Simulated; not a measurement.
C4H14Al2O2, quintet, geometry from GFN2-xTB of the parent state (such geometries of metal compounds can be far from the true shape) (a higher spin typed on purpose: for a closed-shell molecule this is an excited state); the program with PBE/STO-3G.

Here is a job for the program.
Input:
```yaml
crystal:
  periodic: [false, false, false]
  atoms:
    - {symbol: Al, position_ang: [1.39945989, 0.03024722, -0.00093552]}
    - {symbol: Al, position_ang: [-1.39945989, -0.03024722, 0.00093552]}
    - {symbol: O, position_ang: [-0.02594587, 1.20046310, 0.00049791]}
    - {symbol: H, position_ang: [-0.04655351, 2.15390639, -0.00009484]}
    - {symbol: C, position_ang: [2.32675737, 0.04789795, 1.76131640]}
    - {symbol: H, position_ang: [2.99709786, -0.81021845, 1.85383065]}
    - {symbol: H, position_ang: [1.68453308, 0.03902273, 2.64616284]}
    - {symbol: H, position_ang: [2.96914623, 0.92740210, 1.85077888]}
    - {symbol: C, position_ang: [2.32429823, 0.05262761, -1.76442556]}
    - {symbol: H, position_ang: [3.00396762, -0.79830224, -1.85477182]}
    - {symbol: H, position_ang: [2.95681205, 0.93890324, -1.85781076]}
    - {symbol: H, position_ang: [1.68110833, 0.03372054, -2.64841273]}
    - {symbol: O, position_ang: [0.02594587, -1.20046310, -0.00049791]}
    - {symbol: H, position_ang: [0.04655351, -2.15390639, 0.00009484]}
    - {symbol: C, position_ang: [-2.32429823, -0.05262761, 1.76442556]}
    - {symbol: H, position_ang: [-2.95681205, -0.93890324, 1.85781076]}
    - {symbol: H, position_ang: [-3.00396762, 0.79830224, 1.85477182]}
    - {symbol: H, position_ang: [-1.68110833, -0.03372054, 2.64841273]}
    - {symbol: C, position_ang: [-2.32675737, -0.04789795, -1.76131640]}
    - {symbol: H, position_ang: [-2.96914623, -0.92740210, -1.85077888]}
    - {symbol: H, position_ang: [-1.68453308, -0.03902273, -2.64616284]}
    - {symbol: H, position_ang: [-2.99709786, 0.81021845, -1.85383065]}
basis:
  gaussian:
    orbitals: STO-3G
hamiltonian:
  xc: pbe
magnetization: {spin_polarized: true, initial_magnetization: 4}
```

Predict the main parts of the log of this run.


```
Functional definition: PBE
809 factors; integrals over basis functions are off by at most 7.7e-5 eV
mean field evaluation 1: about -21361.7911 eV, gradient 2.4e1 eV
mean field evaluation 2: about -21339.7258 eV, gradient 5.7e1 eV
mean field evaluation 4: about -21366.8956 eV, gradient 1.3e1 eV
mean field evaluation 8: about -21367.4064 eV, gradient 8.8e0 eV
mean field evaluation 16: about -21367.8970 eV, gradient 2.5e-2 eV
mean field evaluation 32: about -21366.7091 eV, gradient 7.6e-3 eV
mean field evaluation 64: about -21367.5113 eV, gradient 1.9e-1 eV
mean field evaluation 96: about -21367.5108 eV, gradient 3.9e-5 eV
mean field evaluation 128: about -21367.0780 eV, gradient 2.4e-4 eV
mean field evaluation 160: about -21367.8855 eV, gradient 4.2e-1 eV
mean field -21368.02193461 eV, -785.2603223313 hartree, gradient 1.9e-5 eV, S^2 6.001691; 12 other end points of the search recorded, 0 dependent functions left out
reference -21368.02197145 eV, -785.2603236854 hartree; 42, 38 occupied and 20, 24 virtual orbitals, 809 factors
Total energy: -21368.02197145 eV, -785.2603236854 hartree
```
